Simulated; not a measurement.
Values are calculated unless marked as measured or tabulated.
Neutral tennessine, 117 electrons, occupied as [Rn] 5f14 6d10 7s2 7p5 (a chosen configuration; the ground configuration is not known).

Code: a radial shooting solver on a logarithmic mesh with Libxc functionals. Model: Dirac Kohn-Sham, LDA (Slater exchange, Perdew-Zunger correlation), spin-unpolarised, spherical densities, point nucleus; open shells fill j = l - 1/2 first.

Energy parts (eV):
| part | energy |
|---|---|
| total | -1464304.38 |
| kinetic | 2312102.58 |
| electron-nucleus | -4266071.62 |
| Hartree | 510063.09 |
| exchange-correlation | -20398.43 |

Orbitals (lengths in bohr, moments of r in powers of bohr; r(90%) holds 90 % of the orbital's charge):
1s1/2: occ. 2; eigenvalue (eV) -218964.3; r(90%) 0.0171
2s1/2: occ. 2; eigenvalue (eV) -45581.92; r(90%) 0.0594
2p1/2: occ. 2; eigenvalue (eV) -44149.28; r(90%) 0.0497
2p3/2: occ. 4; eigenvalue (eV) -29983.38; r(90%) 0.0692
3s1/2: occ. 2; eigenvalue (eV) -12334.26; r(90%) 0.146
3p1/2: occ. 2; eigenvalue (eV) -11716.31; r(90%) 0.139
3p3/2: occ. 4; eigenvalue (eV) -8257.883; r(90%) 0.174
3d3/2: occ. 4; eigenvalue (eV) -7438.037; r(90%) 0.154
3d5/2: occ. 6; eigenvalue (eV) -6891.080; r(90%) 0.162
4s1/2: occ. 2; eigenvalue (eV) -3610.902; r(90%) 0.302
4p1/2: occ. 2; eigenvalue (eV) -3321.452; r(90%) 0.300
4p3/2: occ. 4; eigenvalue (eV) -2320.657; r(90%) 0.364
4d3/2: occ. 4; eigenvalue (eV) -1917.852; r(90%) 0.359
4d5/2: occ. 6; eigenvalue (eV) -1767.108; r(90%) 0.375
4f5/2: occ. 6; eigenvalue (eV) -1240.089; r(90%) 0.355
4f7/2: occ. 8; eigenvalue (eV) -1195.079; r(90%) 0.362
5s1/2: occ. 2; eigenvalue (eV) -988.8945; r(90%) 0.580
5p1/2: occ. 2; eigenvalue (eV) -859.9009; r(90%) 0.593
5p3/2: occ. 4; eigenvalue (eV) -562.5651; r(90%) 0.718
5d3/2: occ. 4; eigenvalue (eV) -389.1299; r(90%) 0.763
5d5/2: occ. 6; eigenvalue (eV) -349.1736; r(90%) 0.799
5f5/2: occ. 6; eigenvalue (eV) -141.4561; r(90%) 0.925
5f7/2: occ. 8; eigenvalue (eV) -132.3105; r(90%) 0.946
6s1/2: occ. 2; eigenvalue (eV) -206.6229; r(90%) 1.15
6p1/2: occ. 2; eigenvalue (eV) -157.8826; r(90%) 1.22
6p3/2: occ. 4; eigenvalue (eV) -88.3086; r(90%) 1.53
6d3/2: occ. 4; eigenvalue (eV) -33.5226; r(90%) 1.91
6d5/2: occ. 6; eigenvalue (eV) -27.2665; r(90%) 2.05
7s1/2: occ. 2; eigenvalue (eV) -24.3242; r(90%) 2.68
7p1/2: occ. 2; eigenvalue (eV) -12.4322; r(90%) 3.24
7p3/2: occ. 3; eigenvalue (eV) -4.7482; r(90%) 4.78

The highest occupied level is 7p3/2 at -4.748 eV. Summed over all electrons, <r^2> = 97.43 bohr^2, which gives a Langevin (diamagnetic) susceptibility term of -77.2 x 10^-6 cm^3/mol. The density falls to 0.001 e/bohr^3 at r = 4.88 bohr.

Timing: the calculation behind this took 0.34 s of wall time on one thread (processor not recorded).
